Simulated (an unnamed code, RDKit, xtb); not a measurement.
Species: bromo(trifluoro)silane, sum formula SiBrF$_{3}$ (charge 0, singlet). SMILES: F[Si](F)(F)Br

Atoms: Si1, F2, F3, F4, Br5. Bonds: Si1-F2, Si1-F3, Si1-F4, Si1-Br5.

Optimised bond lengths (Å) and angles (degrees) at several levels: GFN-FF with xtb; MMFF94 with RDKit; UFF with RDKit; GFN1-xTB with xtb; GFN2-xTB with xtb; B3LYP-D3(BJ)/def2-TZVP with the unnamed code.

| coordinate | GFN-FF | MMFF94 | UFF | GFN1-xTB | GFN2-xTB | B3LYP-D3(BJ)/def2-TZVP |
|---|---|---|---|---|---|---|
| Si1-F2 | 1.588 | 1.602 | 1.686 | 1.575 | 1.572 | 1.573 |
| Si1-Br5 | 2.241 | 2.209 | 2.255 | 2.224 | 2.139 | 2.175 |
| F2-Si1-F3 | 109.3 | 109.4 | 109.5 | 108.1 | 107.1 | 108.3 |
| F2-Si1-Br5 | 109.6 | 109.6 | 109.5 | 110.8 | 111.8 | 110.6 |
